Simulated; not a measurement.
Reactions of CH$_{4}$F$_{2}$OZr, SMILES `[CH3][Zr]([OH])([F])[F]`.

Computed with an electronic-structure code on PBE0-D4/def2-TZVP structures; ΔE is electronic, products minus reactants. CCSD(T)/CBS adds triple-zeta CCSD(T) − MP2 to the extrapolated MP2 energy (def2 sets, frozen cores). This one scheme is used for every species. DFT in def2-TZVPP. Elements past krypton have def2 core potentials. For Br, In, Se, Zr outer-core shells are correlated without core-valence functions, which leaves a few kJ/mol of doubt a bond. Scalar relativity is left out up to krypton. Each species was taken in one conformer, which may not be the lowest.

| reaction | ωB97M-V (eV) | B2PLYP (eV) | PBE0-D4 (eV) | CCSD(T)/CBS(def2) (eV) |
| --- | --- | --- | --- | --- |
| `[CH3][Zr]([OH])([F])[F]` + CH₄ → `[CH3][Zr]([CH3])([F])[F]` + H₂O | 1.98 | 2.04 | 1.91 | 1.93 |
| `[CH3][Zr]([OH])([F])[F]` + H₂O → `[OH][Zr]([OH])([F])[F]` + CH₄ | -1.86 | -1.92 | -1.80 | -1.81 |
| `[CH3][Zr]([OH])([F])[F]` + `ClC1=C(Br)C1` → `[OH][Zr]([F])([F])[Br]` + `CC1=C(Cl)C1` | -2.53 | -2.53 | -2.52 | -2.51 |
| `[CH3][Zr]([OH])([F])[F]` + HBr → `[OH][Zr]([F])([F])[Br]` + CH₄ | -2.18 | -2.24 | -2.19 | -2.18 |
| `[CH3][Zr]([OH])([F])[F]` + `[SeH][SiH2]Br` → `[OH][Zr]([F])([F])[SeH]` + `C[SiH2]Br` | -0.89 | -0.94 | -0.88 | -0.88 |
| `[CH3][Zr]([OH])([F])[F]` + H–F → `[OH][Zr]([F])([F])[F]` + CH₄ | -2.38 | -2.44 | -2.32 | -2.27 |
| `[CH3][Zr]([OH])([F])[F]` + NH₃ → `[NH2][Zr]([OH])([F])[F]` + CH₄ | -1.12 | -1.17 | -1.10 | -1.10 |
| `[CH3][Zr]([OH])([F])[F]` + `C[O][In]([NH2])[SH]` → `[OH][Zr]([F])([F])[SH]` + `C[O][In]([CH3])[NH2]` | -0.33 | -0.36 | -0.33 | -0.32 |
| `[CH3][Zr]([OH])([F])[F]` + NH₃ → `[CH3][Zr]([NH2])([OH])[F]` + H–F | 1.28 | 1.29 | 1.23 | 1.19 |
| `[CH3][Zr]([OH])([F])[F]` + H₂Se → `[OH][Zr]([F])([F])[SeH]` + CH₄ | -1.51 | -1.58 | -1.55 | -1.54 |

Largest T1 diagnostic: 0.017, for `[OH][Zr]([F])([F])[SH]`.

Wall-clock times of runs on species here (2 to 13 atoms): PBE0-D4/def2-TZVPP single point (21 runs), 0.15 to 8.5 s each on 2 to 4 threads, plus one NVIDIA H100 GPU for one of the runs; PBE0-D4/def2-TZVP vibrational analysis (19 runs), 0.8 s to 6.7 min each on 2 to 4 threads, plus one NVIDIA H100 GPU for 2 of the runs. They ran on various AMD EPYC, Arm Neoverse and Intel Xeon processors (where recorded). Some hosts and some GPUs were shared, so the times are rough. The program was a development build.
